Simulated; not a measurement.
Results of a calculation; reference values are marked as such.
The aluminium ion Al4+, 9 electrons, occupied as [He] 2s2 2p5.

Code: a radial shooting solver on a logarithmic mesh with Libxc functionals. Model: non-relativistic Kohn-Sham, PBE, spin-polarised, spherical densities, point nucleus; open shells are filled with parallel spins first.

Energy parts (hartree):
total: -235.84212
kinetic: 235.54061
electron-nucleus: -540.37258
Hartree: 85.55925
exchange-correlation: -16.56940

Orbitals (lengths in bohr, moments of r in powers of bohr; <r^-3> diverges for s and p1/2; r(90%) holds 90 % of the orbital's charge):
| orbital | occ. | eigenvalue (hartree) | r(90%) | <r^-3> | <r^4> |
|---|---|---|---|---|---|
| 1s up | 1 | -58.34763 | 0.215 | - | 0.0009884 |
| 1s down | 1 | -58.29438 | 0.215 | - | 0.0009845 |
| 2s up | 1 | -6.50927 | 0.947 | - | 0.3405 |
| 2s down | 1 | -6.40173 | 0.953 | - | 0.3495 |
| 2p up | 3 | -5.15013 | 0.941 | 39.48 | 0.3388 |
| 2p down | 2 | -5.03228 | 0.951 | 38.95 | 0.3538 |

The highest occupied level is 2p down at -136.94 eV. The spin density at the nucleus is -0.1290 e/bohr^3 (1s -0.7925, 2s 0.6635), a Fermi contact field of -6.76 T. Spin moment in Bohr magnetons: 1. The electron density at the nucleus is 1408 e/bohr^3. For comparison, the ionisation energy in NIST's Atomic Spectra Database is 153.83 eV (semi-empirical). In exact Kohn-Sham theory the highest level is minus the ionisation energy, but local and semilocal functionals leave it too shallow, through self-interaction and a potential that decays too fast; potentials with the right tail come closer. Virial ratio -V/T = 2.00128.

Run time: the calculation behind this took 0.07 s of wall time on one thread of Intel Xeon Platinum 8375C. The host was shared with other jobs.
